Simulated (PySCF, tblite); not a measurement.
Parent: `[CH3:1][S:2][CH2:3][P:4]1[CH:5]=[C:6]1[CH:7]([CH3:8])[CH3:9]` with C1–S2–C3–P4 66°, S2–C3–P4–C5 31°, C5–C6–C7–C8 -8°, C7H13PS.

The geometries are computed with GFN2-xTB (gas phase). One conformer each, not checked by frequencies here.

| coordinate of the parent | value |
| --- | --- |
| C1–S2 | 1.813 Å |
| S2–C3 | 1.814 Å |
| C3–P4 | 1.902 Å |
| P4–C5 | 1.834 Å |
| C5=C6 | 1.309 Å |
| C6–C7 | 1.474 Å |
| C7–C8 | 1.528 Å |
| C7–C9 | 1.530 Å |
| P4–C6 | 1.832 Å |
| C1–S2–C3 | 98.4° |
| S2–C3–P4 | 113.4° |
| C3–P4–C5 | 100.2° |
| C3–P4–C6 | 99.7° |
| C5–P4–C6 | 41.9° |
| P4–C5–C6 | 69.0° |
| C5–C6–C7 | 147.7° |
| P4–C6–C5 | 69.1° |
| P4–C6–C7 | 143.1° |
| C6–C7–C8 | 109.9° |
| C6–C7–C9 | 109.7° |
| C8–C7–C9 | 111.8° |

Task: How does the shared frame change in `[CH3:1][S:2][CH2:3][P@@:4]1(=[O:5])[CH:6]=[C:7]1[CH:8]([CH3:9])[CH3:10]` with C1–S2–C3–P4 -51°, S2–C3–P4–O5 -49°, C6–C7–C8–C9 116°, C7H13OPS? Atoms pair as C1 = C1, S2 = S2, C3 = C3, P4 = P4, C5 = C6, C6 = C7, C7 = C8, C8 = C10, C9 = C9 (parent first).

Result: 
| parent | relative | value in the relative | change |
| --- | --- | --- | --- |
| C1–S2 | C1–S2 | 1.807 Å | -0.006 |
| S2–C3 | S2–C3 | 1.808 Å | -0.006 |
| C3–P4 | C3–P4 | 1.838 Å | -0.064 |
| P4–C5 | P4–C6 | 1.797 Å | -0.037 |
| C5=C6 | C6=C7 | 1.346 Å | +0.037 |
| C6–C7 | C7–C8 | 1.477 Å | +0.003 |
| C7–C8 | C8–C10 | 1.528 Å | 0.000 |
| C7–C9 | C8–C9 | 1.532 Å | +0.002 |
| P4–C6 | P4–C7 | 1.800 Å | -0.032 |
| C1–S2–C3 | C1–S2–C3 | 98.5° | +0.1 |
| S2–C3–P4 | S2–C3–P4 | 109.6° | -3.8 |
| C3–P4–C5 | C3–P4–C6 | 112.5° | +12.3 |
| C3–P4–C6 | C3–P4–C7 | 111.6° | +11.9 |
| C5–P4–C6 | C6–P4–C7 | 43.9° | +2.0 |
| P4–C5–C6 | P4–C6–C7 | 68.1° | -0.9 |
| C5–C6–C7 | C6–C7–C8 | 140.9° | -6.8 |
| P4–C6–C5 | P4–C7–C6 | 67.9° | -1.2 |
| P4–C6–C7 | P4–C7–C8 | 151.1° | +8.0 |
| C6–C7–C8 | C7–C8–C10 | 110.7° | +0.8 |
| C6–C7–C9 | C7–C8–C9 | 109.0° | -0.7 |
| C8–C7–C9 | C10–C8–C9 | 111.6° | -0.2 |

Of the parent's bonds, C3–P4 changes most (-0.064 Å). Bonds of the relative outside the shared frame: P4=O5 1.466 Å. Point group C1 → C1.

Run times: on one thread of Arm Neoverse V1 (where recorded), GFN2-xTB geometry optimisation in tblite, 1.2 s. Some hosts were shared with other jobs.
